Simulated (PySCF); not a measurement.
Here is a job for PySCF.
```python
from pyscf import gto, scf, dft

mol = gto.Mole()
mol.atom = '''
    C    -0.003219   -0.723110    0.740981
    C    -0.149261    0.654863    0.761359
    C     0.148714   -0.777764   -0.635420
    C     0.003237    0.727278   -0.745253
    H    -0.013249   -2.976553    3.050117
    H    -0.307031    1.399519    1.514564
    H     0.306363   -1.549606   -1.360768
    H     0.883934    1.260121   -1.103892
    H    -0.873533    1.076620   -1.290601
'''
mol.basis = '6-31g'
mol.charge = 0
mol.spin = 1
mol.verbose = 4
mol.build()

mf = dft.UKS(mol)
mf.xc = 'pbe0'
mf.kernel()
mo_i, mo_e, stable_i, stable_e = mf.stability(internal=True, external=False, return_status=True, nroots=6, tol=1e-6)
print('internally stable:', stable_i, ' externally stable:', stable_e)
if not stable_i:
    umf = mf.copy()
    umf.scf_summary = {}
    umf.kernel(umf.make_rdm1(mo_i, mf.mo_occ))
```

Question: What HOMO energy does the first SCF, before the stability analysis, give (PySCF with PBE0/6-31G)?

Answer: -3.87 eV

Question: Predict the Mulliken (on the basis functions themselves) charges in atom order from the first SCF with PBE0/6-31G.

Answer: C1 -0.07, C2 -0.15, C3 -0.15, C4 -0.39, H5 -0.03, H6 0.20, H7 0.20, H8 0.19, H9 0.19

Question: What nuclear repulsion energy does PBE0/6-31G give?

Answer: 103.0629 Eh

Question: Give the number of basis functions at the level PBE0/6-31G.

Answer: 46

Question: Estimate the <S^2> of the first SCF solution with PBE0/6-31G.

Answer: 0.750

The HOMO energy, charges and <S^2> belong to the first SCF solution, which isn't the lowest: with the bond from C1 to H5 stretched to three times its length, it is internally unstable. Following the instability lowers the energy from -154.8364 to -154.8575 Eh and gives a spin-contaminated state with <S^2> = 1.578.
